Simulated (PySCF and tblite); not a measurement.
5 regioisomers of C8H13NO3Si:

```json
{"isomer": "A", "SMILES": "[CH3:1][O:2][C:3](=[O:4])[c:5]1[cH:6][o:7][c:8]([Si:9]([CH3:10])([CH3:11])[CH3:12])[n:13]1"}
{"isomer": "B", "SMILES": "[CH3:1][O:2][C:3](=[O:4])[c:5]1[n:6][cH:7][o:8][c:9]1[Si:10]([CH3:11])([CH3:12])[CH3:13]"}
{"isomer": "C", "SMILES": "[CH3:1][O:2][C:3](=[O:4])[c:5]1[n:6][cH:7][c:8]([Si:9]([CH3:10])([CH3:11])[CH3:12])[o:13]1"}
{"isomer": "D", "SMILES": "[CH3:1][O:2][C:3](=[O:4])[c:5]1[o:6][cH:7][n:8][c:9]1[Si:10]([CH3:11])([CH3:12])[CH3:13]"}
{"isomer": "E", "SMILES": "[CH3:1][O:2][C:3](=[O:4])[c:5]1[cH:6][n:7][c:8]([Si:9]([CH3:10])([CH3:11])[CH3:12])[o:13]1"}
```

Each isomer is a Boltzmann average at 298.15 K over at most 4 conformers: GFN2-xTB geometries, energies PBE0/6-31G* (D3(BJ) added where defined), GIAO shieldings PBE0/6-31G*, GFN2-xTB thermal terms. Programs: PySCF with density fitting and tblite.

Q: What shifts does each isomer give (ppm)?

A: 
A: ¹H (against TMS): 8.19 (H6, 1H), 3.96 (H1, 3H), 0.31 (H10/H11/H12, 9H). ¹³C (against TMS): 159.1 (C8), 153.5 (C3), 142.5 (C6), 132.2 (C5), 50.7 (C1), -0.7 (C10/C11/C12). ²⁹Si (against TMS): -6.4 (Si9). ¹⁵N (against NH3): 275.9 (N13).

B: ¹H (against TMS): 7.65 (H7, 1H), 4.04 (H1, 3H), 0.35 (H11/H12/H13, 9H). ¹³C (against TMS): 159.4 (C9), 156.6 (C3), 144.8 (C7), 138.6 (C5), 50.9 (C1), -1.8 (C11/C12/C13). ²⁹Si (against TMS): -4.8 (Si10). ¹⁵N (against NH3): 260.2 (N6).

C: ¹H (against TMS): 7.42 (H7, 1H), 4.00 (H1, 3H), 0.30 (H10/H11/H12, 9H). ¹³C (against TMS): 151.3 (C8), 150.8 (C5), 148.9 (C3), 133.5 (C7), 51.3 (C1), -1.1 (C10/C11/C12). ²⁹Si (against TMS): -6.4 (Si9). ¹⁵N (against NH3): 277.9 (N6).

D: ¹H (against TMS): 7.66 (H7, 1H), 4.00 (H1, 3H), 0.34 (H11/H12/H13, 9H). ¹³C (against TMS): 151.7 (C3), 148.8 (C9), 144.7 (C7), 144.0 (C5), 50.8 (C1), -1.7 (C11/C12/C13). ²⁹Si (against TMS): -1.3 (Si10). ¹⁵N (against NH3): 270.9 (N8).

E: ¹H (against TMS): 7.86 (H6, 1H), 3.94 (H1, 3H), 0.33 (H10/H11/H12, 9H). ¹³C (against TMS): 163.6 (C8), 150.4 (C3), 141.9 (C5), 133.1 (C6), 50.7 (C1), -1.0 (C10/C11/C12). ²⁹Si (against TMS): -5.3 (Si9). ¹⁵N (against NH3): 276.7 (N7).

Unscaled ²⁹Si and ¹⁵N shifts at such levels can be off by tens of ppm; differences between conformers or isomers are more reliable. Shifts are unscaled: against experiment ¹³C can be off by 15 ppm or more and ¹H by 0.8 ppm. At least one structure keeps an imaginary mode at the tight-binding level. The minima are those of GFN2-xTB; planar forms about aryl–S or allylic bonds may be saddles in DFT.


¹⁵N shifts are against a computed isolated NH3 molecule, about 20 ppm from the liquid.

The calculation behind this (26 atoms in its input) needed 19 min of wall time on one thread of Arm Neoverse V1, with a peak memory of 1.1 GiB. The host was shared with other jobs.
